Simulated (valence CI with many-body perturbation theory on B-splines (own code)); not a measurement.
## Fm LXXX in brief

Computed by configuration interaction combined with many-body perturbation theory (CI+MBPT): three valence electrons over a frozen Dirac-Fock core [Ar], radial functions for each j: 9 s, 9 p, 10 d, 8 f, 5 g, 3 h, 1 i, with the one-electron correlation potential Σ1, the two-electron term Σ2, the three-electron term Σ3, Breit, model QED; selected CI, second order for the rest (own B-spline code, finite nucleus).

The last digits are not significant, and no measured levels were compared; by estimate large intervals hold to a few tenths of a per cent, small ones and those within an open d or f shell to about a per cent. The list stops below the first excitations out of the core. Only levels of the ground parity were solved; by the run's estimate the other parity begins above the list, which can be wrong where configurations are misplaced.

Levels are named by their leading jj configuration (3d3/2^4 stands for four electrons in 3d with j = 3/2), which in mixed levels can hold well under half, so a name can repeat and another be missing.

Rates and lifetimes use the calculated energies. Strong lines usually hold to 10 to 20 %, long lifetimes can be off by a factor of two.

Problem. What is the ground level?

Solution. (3d3/2^3) J=3/2, composition 44 % 3d3 2D + 37 % 3d3 4F + 13 % 3d3 2P, g = 0.752.

Problem. How well does LS coupling describe the low levels?

Solution. Among the lowest 7 levels the leading LS term, summed over configurations, holds 53 % on average. For single configurations the figures are 53 % in LS and 100 % in jj coupling. Terms mix most in the J = 3/2 level at 2411800 cm⁻¹, where the leading one holds 38 %.

Problem. What is the ionisation energy?

Solution. 10863 eV; NIST lists 10860 ± 140 eV (theoretical).

Cost: the run behind this took 20 s of wall time on one thread of Intel Xeon 6975P-C (Granite Rapids). The host was shared with other jobs, which can slow a run.
